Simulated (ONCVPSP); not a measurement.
# PBE ONCV dataset for terbium, scalar-relativistic all-electron reference.

ONCVPSP 4.0.1 was run on this input:

```
# ATOM AND REFERENCE CONFIGURATION
# atsym  z   nc   nv     iexc    psfile
  Tb 65.00    9    5        4      upf
#
#   n    l    f
    1    0    2.00
    2    0    2.00
    2    1    6.00
    3    0    2.00
    3    1    6.00
    3    2   10.00
    4    0    2.00
    4    1    6.00
    4    2   10.00
    4    3    8.00
    5    0    2.00
    5    1    6.00
    5    2    1.00
    6    0    2.00
#
# PSEUDOPOTENTIAL AND OPTIMIZATION
# lmax
    3
#
#   l,   rc,      ep,       ncon, nbas, qcut
    0    2.20    0.00    5    8    4.90
    1    1.95    0.00    4    7    8.20
    2    2.25    0.00    4    8    3.90
    3    1.30    0.00    4    8   14.10
#
# LOCAL POTENTIAL
# lloc, lpopt,  rc(5),   dvloc0
    3    5    1.30    0.00
#
# VANDERBILT-KLEINMAN-BYLANDER PROJECTORs
# l, nproj, debl
    0    2    1.30
    1    2    0.50
    2    3    1.50
    3    0    3.60
#
# MODEL CORE CHARGE
# icmod, fcfact, rcfact
    3    3.75    1.60
#
# LOG DERIVATIVE ANALYSIS
# epsh1, epsh2, depsh
   -3.00    5.00    0.02
#
# OUTPUT GRID
# rlmax, drl
    6.00    0.01
#
# TEST CONFIGURATIONS
# ncnf
    4
# nvcnf
#   n    l    f
    5
    4    3    9.00
    5    0    2.00
    5    1    6.00
    5    2    0.00
    6    0    2.00
#
    5
    4    3    9.00
    5    0    2.00
    5    1    6.00
    5    2    0.00
    6    0    1.00
#
    5
    4    3    9.00
    5    0    2.00
    5    1    6.00
    5    2    0.00
    6    0    0.00
#
    5
    4    3    8.00
    5    0    2.00
    5    1    6.00
    5    2    1.00
    6    0    1.00
#
```

Command:

```bash
oncvpsp.x < Tb.dat > Tb.out
```

The program printed (shortened: citation, most of the input echo, consistency checks and plot data are left out):

```
[... start of the log left out ...]

   3   2       -0.089062       -0.081682     87.37

 Testing for highly-localized positive-energy ghosts
       l    <radius>/rc     E Basis Diag.   E Cutoff

       2        0.669776        8.629471     87.37  WARNING - GHOST(+)

       2        0.878710       67.677065     87.37  WARNING - GHOST(+)

Test configuration 0

   n   l     f        eae           eps        diff
   1   0  2.0000-1906.13887598
   2   0  2.0000 -316.18985362
   2   1  6.0000 -280.96581276
   3   0  2.0000  -70.35618238
   3   1  6.0000  -59.49564544
   3   2 10.0000  -45.35233908
   4   0  2.0000  -14.14819133
   4   1  6.0000  -10.56817405
   4   2 10.0000   -5.65503685
   4   3  8.0000   -0.32962952   -0.32962824    1.29D-06
   5   0  2.0000   -1.88429549   -1.88429381    1.67D-06
   5   1  6.0000   -1.02490714   -1.02490747   -3.35D-07
   5   2  1.0000   -0.08906489   -0.08906210    2.79D-06
   6   0  2.0000   -0.15414008   -0.15413875    1.33D-06

    Total energies and differences
      AE_ref= -1.17087901D+04  AE_tst= -1.17087901D+04  dif=  0.00D+00
      PS_ref= -1.26509541D+02  PS_tst= -1.26509541D+02  dif=  1.99D-13
      PSP excitation error= -1.99D-13

Test configuration 1

sratom123: lschfb convergence ERROR n,l,iter=   4   3   4
```

The run stopped because the all-electron bound-state solver failed for one shell.

The run took about 3.1 s on one core of a shared server CPU.
